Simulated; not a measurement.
Total energies of W(NH)2(OSiMe3)2 (C6H20N2O2Si2W) from the program at PBE-D4/def2-TZVP, gas phase (1 Eh = 27.2114 eV = 2625.5 kJ/mol). The reference geometry is relaxed at PBE-D4/def2-SVP.

```xyz
33

W    -1.407    0.444   -0.011
N    -1.489   -1.123    0.827
H    -2.025   -1.867    1.282
N    -3.023    1.134   -0.202
H    -4.034    1.271   -0.168
O    -0.651    0.136   -1.730
Si   -0.136   -1.182   -2.689
C     1.106   -2.178   -1.681
C     0.643   -0.440   -4.232
C    -1.660   -2.211   -3.098
H     1.454   -3.076   -2.233
H     0.639   -2.512   -0.732
H     1.995   -1.565   -1.427
H     1.509    0.201   -3.967
H     1.002   -1.235   -4.919
H    -0.089    0.185   -4.781
H    -2.127   -2.592   -2.166
H    -2.416   -1.601   -3.634
H    -1.405   -3.083   -3.735
O    -0.354    1.620    1.055
Si    0.620    1.541    2.456
C     1.937    0.225    2.163
C    -0.495    1.073    3.900
C     1.374    3.250    2.676
H     2.568    0.484    1.287
H     1.458   -0.755    1.964
H     2.604    0.111    3.042
H    -0.979    0.094    3.703
H     0.077    0.991    4.847
H    -1.294    1.828    4.043
H     1.987    3.528    1.794
H     0.582    4.017    2.795
H     2.027    3.286    3.573
```

| state | geometry | energy (Eh) |
| --- | --- | --- |
| charge 0 singlet | reference | -1146.41831 |
| charge 1 doublet | reference | -1146.11484 |
| charge 1 doublet | relaxed at PBE-D4/def2-SVP | -1146.13302 |
| charge -1 doublet | reference | -1146.38683 |
| charge -1 doublet | relaxed at PBE-D4/def2-SVP | -1146.41846 |

In the def2 sets W takes a core potential; there is no spin–orbit coupling. Single mean-field runs in def2-TZVP are fitted with def2-universal-jkfit.

(1) Work out the vertical ionisation energy to the doublet.

(2) Work out the vertical electron affinity, to the doublet.

(3) Give the fundamental gap IE − EA, the Mulliken electronegativity (IE + EA)/2 and the hardness (IE − EA)/2.

(4) How much does the charge 1 doublet relax, and what is the adiabatic ionisation energy?

(5) How much does the charge -1 doublet relax, and what is the adiabatic electron affinity?

(1) E(charge 1 doublet) − E(charge 0 singlet) = -1146.11484 − (-1146.41831) = 0.30347 Eh = 8.26 eV. For comparison, −ε of the highest occupied level is 5.87 eV at this level, 2.39 eV less.

(2) E(charge 0 singlet) − E(charge -1 doublet) = -1146.41831 − (-1146.38683) = -0.03148 Eh = -0.86 eV; negative, so the extra electron isn't bound. The basis lacks diffuse functions, which makes affinities too small.

(3) From the values in Eh: IE − EA = 0.30347 − (-0.03148) = 0.33495 Eh = 9.11 eV; (IE + EA)/2 = 3.70 eV; (IE − EA)/2 = 4.56 eV. The HOMO–LUMO gap of the same run is 4.43 eV, 4.68 eV smaller than the fundamental gap.

(4) Relaxation: -1146.11484 − (-1146.13302) = 0.01818 Eh = 0.49 eV. Adiabatic ionisation energy: 0.28529 Eh = 7.76 eV, without zero-point energy. 

(5) Relaxation: -1146.38683 − (-1146.41846) = 0.03163 Eh = 0.86 eV. Adiabatic electron affinity: 0.00015 Eh = 0.00 eV, without zero-point energy. 

At PBE-D4/def2-TZVP the gap within one spin of the charge 1 doublet nearly closes, so an electron or hole may be smeared out by delocalisation error. At PBE-D4/def2-TZVP the gap within one spin of the charge -1 doublet nearly closes, so an electron or hole may be smeared out by delocalisation error. At PBE-D4/def2-TZVP the highest occupied level of the charge -1 doublet lies above zero (up to 2.70 eV). By energy differences it is unbound by 0.86 eV (vertical, to the charge 0 singlet, at PBE-D4/def2-TZVP) and held by the finite basis. At PBE-D4/def2-TZVP the highest occupied level of the relaxed charge -1 doublet lies above zero (up to 1.36 eV). Energy differences put its binding near zero (0.00 eV; each at its own geometry, to the charge 0 singlet, at PBE-D4/def2-TZVP), which leaves it undecided.

Timing: 5 timed runs behind this (PBE-D4/def2-TZVP single point; inputs of 33 atoms) needed 4.7 to 21 s of wall time each (median 12 s), on one NVIDIA H100 GPU, with 2 threads of AMD EPYC 7R13. Launch command: `dft run in.yaml --threads 2 --pin off --events-out ev --progress --plain --max-ram 32768MiB --backend cuda --devices 0, --max-vram 18GiB`. The hosts and some GPUs were shared, so the times are rough. The program was a development build.
